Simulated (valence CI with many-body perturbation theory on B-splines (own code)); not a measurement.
**Level structure of Sg3+**

Level of theory: valence CI with perturbative core correlation (CI+MBPT): three valence electrons over a frozen Dirac-Fock core [Rn] 5f14, radial functions for each j: 7 s, 7 p, 8 d, 6 f, 4 g, 1 h, with the one-electron correlation potential Σ1 (screened to all orders), the two-electron term Σ2, the three-electron term Σ3, Breit, model QED; selected single and double excitations, second order for the rest (own B-spline code, finite nucleus).

No measured spectrum was set against this ion. As an estimate, terms of the open shell hold to 2 to 4 % of their energy, and close levels can change places; different configurations can be misplaced against each other by 1,000 to 8,000 cm⁻¹. The list stops below the first excitations out of the core.

Levels 91 to 135 of 139, with energies above the lowest level, (6d3/2^3) J=3/2. "Leading %" is the weight of the configuration and term that name the level; weights of strongly mixed levels are sums over their largest components and can fall short. In the jj column 3d3/2^4 stands for four electrons in 3d with j = 3/2. Lifetimes count E1, E2, E3, M1 and M2 decay at the calculated energies, and are blank where another channel may lead or the interval is too uncertain; long ones can be off by a factor of two.

| No. | Configuration | Term | J | E (eV) | Leading % | Leading jj | Lifetime | Second component |
| --- | --- | --- | --- | --- | --- | --- | --- | --- |
| 91 | 6d7s7p | ²F° | 5/2 | 15.314 | 33 | 6d5/2^2 7p3/2 (36 %) | 290 ps | 19 % 6d²7p ²D° |
| 92 | 6d²7p | ²G° | 9/2 | 15.396 | 49 | 6d5/2^2 7p3/2 (88 %) | 311 ps | 31 % 6d²7p ⁴F° |
| 93 | 6d²7p | ⁴D° | 7/2 | 15.466 | 39 | 6d5/2^2 7p3/2 (63 %) | 355 ps | 10 % 6d7s7p ²F° |
| 94 | 7s²7p | ²P° | 3/2 | 15.560 | 34 | 7s^2 7p3/2 (34 %) | 255 ps | 25 % 6d7s7p ²D° |
| 95 | 6d²7p | ²H° | 11/2 | 15.649 | 74 | 6d5/2^2 7p3/2 (68 %) | 417 ps | 24 % 6d²7p ⁴G° |
| 96 | 6d²7p | ²D° | 3/2 | 15.732 | 20 | 6d3/2 6d5/2 7p3/2 (40 %) | 310 ps | 19 % 6d7s7p ²D° |
| 97 | 6d7s7p | ²P° | 1/2 | 15.861 | 35 | 6d5/2^2 7p3/2 (40 %) | 259 ps | 30 % 6d²7p ²P° |
| 98 | 6d²7p | ²F° | 5/2 | 16.239 | 50 | 6d3/2 6d5/2 7p3/2 (48 %) | 183 ps | 14 % 6d7s7p ²F° |
| 99 | 6d²7p | ²F° | 7/2 | 16.393 | 40 | 6d5/2^2 7p3/2 (56 %) | 214 ps | 19 % 6d7s7p ²F° |
| 100 | 6d²7p | ²P° | 1/2 | 16.524 | 41 | 6d3/2 6d5/2 7p3/2 (31 %) | 179 ps | 32 % 6d7s7p ²P° |
| 101 | 6d7s7p | ²D° | 5/2 | 16.940 | 26 | 6d5/2^2 7p3/2 (48 %) | 315 ps | 24 % 6d²7p ²D° |
| 102 | 6d7s7p | ²P° | 3/2 | 17.086 | 32 | 6d5/2 7s 7p3/2 (46 %) | 297 ps | 17 % 6d7s7p ²D° |
| 103 | 6d7s7p | ²D° | 5/2 | 17.566 | 45 | 6d5/2 7s 7p3/2 (53 %) | 138 ps | 19 % 6d²7p ²D° |
| 104 | 6d7s7p | ²P° | 1/2 | 17.728 | 62 | 6d5/2 7s 7p3/2 (45 %) | 448 ps | 29 % 6d²7p ²P° |
| 105 | 6d7p² | ⁴F | 3/2 | 17.729 | 36 | 6d3/2 7p1/2^2 (88 %) | 463 ps | 21 % 6d7p² ²D |
| 106 | 6d7s7p | ²F° | 7/2 | 17.873 | 64 | 6d5/2 7s 7p3/2 (62 %) | 221 ps | 20 % 6d²7p ²F° |
| 107 | 6d7s7p | ²P° | 3/2 | 18.250 | 45 | 6d5/2 7s 7p3/2 (44 %) | 139 ps | 13 % 7s²7p ²P° |
| 108 | 6d²8s | ⁴F | 3/2 | 18.596 | 78 | 6d3/2^2 8s (94 %) | 436 ps | 17 % 6d²8s ²D |
| 109 | 6d²8s | ⁴F | 5/2 | 18.669 | 38 | 6d3/2^2 8s (93 %) | 440 ps | 38 % 6d²8s ²F |
| 110 | 6d²7d | ²P | 1/2 | 19.216 | 43 | 6d3/2^2 7d3/2 (84 %) | 351 ps | 26 % 6d²7d ⁴D |
| 111 | 6d²7d | ⁴G | 5/2 | 19.274 | 48 | 6d3/2^2 7d3/2 (92 %) | 340 ps | 37 % 6d²7d ²F |
| 112 | 6d²7p | ²P° | 3/2 | 19.288 | 59 | 6d5/2^2 7p3/2 (61 %) | 305 ps | 20 % 7s²7p ²P° |
| 113 | 6d²7d | ⁴H | 7/2 | 19.305 | 60 | 6d3/2^2 7d3/2 (94 %) | 320 ps | 30 % 6d²7d ²G |
| 114 | 7s7p² | ⁴P | 1/2 | 19.470 | 53 | 7s 7p1/2^2 (75 %) | 648 ps | 17 % 7s7p² ²S |
| 115 | 6d²7d | ⁴P | 1/2 | 19.720 | 37 | 6d3/2^2 7d5/2 (77 %) | 551 ps | 21 % 6d²7d ⁴D |
| 116 | 6d²7d | ⁴D | 3/2 | 19.747 | 40 | 6d3/2^2 7d5/2 (82 %) | 567 ps | 11 % 6d²7d ²P |
| 117 | 6d²7d | ⁴F | 5/2 | 19.749 | 22 | 6d3/2^2 7d5/2 (76 %) | 549 ps | 14 % 6d²7d ⁴D |
| 118 | 6d²7d | ⁴G | 7/2 | 19.865 | 40 | 6d3/2^2 7d5/2 (86 %) | 544 ps | 19 % 6d²7d ²G |
| 119 | 6d7p² | ⁴F | 5/2 | 19.902 | 19 | 6d5/2 7p1/2^2 (74 %) | 423 ps | 18 % 6d7p² ²D |
| 120 | 6d²7d | ⁴H | 9/2 | 19.937 | 38 | 6d3/2^2 7d5/2 (90 %) | 504 ps | 27 % 6d²7d ²H |
| 121 | 6d²7d | ⁴F | 3/2 | 20.104 | 38 | 6d3/2^2 7d3/2 (82 %) | 289 ps | 33 % 6d²7d ²D |
| 122 | 6d²8s | ⁴F | 7/2 | 20.238 | 77 | 6d3/2 6d5/2 8s (97 %) | 437 ps | 19 % 6d²8s ²F |
| 123 | 6d²8s | ⁴F | 5/2 | 20.254 | 49 | 6d3/2 6d5/2 8s (91 %) | 432 ps | 42 % 6d²8s ²F |
| 124 | 6d²8s | ⁴P | 1/2 | 20.396 | 48 | 6d3/2^2 8s (74 %) | 435 ps | 19 % 6d²8s ²P |
| 125 | 6d7s8s | ⁴D | 3/2 | 20.576 | 29 | 6d3/2 7s 8s (36 %) | 292 ps | 12 % 6d7p² ⁴F |
| 126 | 6d²8s | ²D | 5/2 | 20.608 | 18 | 6d3/2 6d5/2 8s (35 %) | 343 ps | 13 % 6d7s8s ⁴D |
| 127 | 6d7s8s | ⁴D | 1/2 | 20.732 | 67 | 6d3/2 7s 8s (67 %) | 265 ps | 14 % 6d7p² ⁴D |
| 128 | 6d²6f | ⁴H° | 7/2 | 20.744 | 51 | 6d3/2^2 6f5/2 (92 %) | 1.57 ns | 34 % 6d²6f ²G° |
| 129 | 6d²6f | ⁴I° | 9/2 | 20.770 | 60 | 6d3/2^2 6f5/2 (90 %) | 3.06 ns | 25 % 6d²6f ²H° |
| 130 | 6d²8s | ²D | 3/2 | 20.847 | 25 | 6d3/2 6d5/2 8s (49 %) | 396 ps | 11 % 6d²7d ⁴D |
| 131 | 6d²7d | ⁴G | 7/2 | 20.855 | 38 | 6d3/2 6d5/2 7d3/2 (89 %) | 353 ps | 23 % 6d²7d ²F |
| 132 | 6d7p² | ²F | 5/2 | 20.903 | 21 | 6d3/2 7p1/2 7p3/2 (45 %) | 418 ps | 12 % 6d7p² ⁴F |
| 133 | 6d²8p | ⁴F° | 3/2 | 20.959 | 23 | 6d3/2^2 8p1/2 (60 %) | 412 ps | 21 % 6d²8p ²D° |
| 134 | 6d²8p | ⁴G° | 5/2 | 20.987 | 48 | 6d3/2^2 8p1/2 (84 %) | 785 ps | 31 % 6d²8p ²F° |
| 135 | 6d²6f | ²P° | 1/2 | 21.005 | 44 | 6d3/2^2 6f5/2 (93 %) | 279 ps | 23 % 6d²6f ⁴D° |

Timing: the run behind this took 2.6 min of wall time on one thread of Arm Neoverse V1. The host was shared with other jobs, which can slow a run.
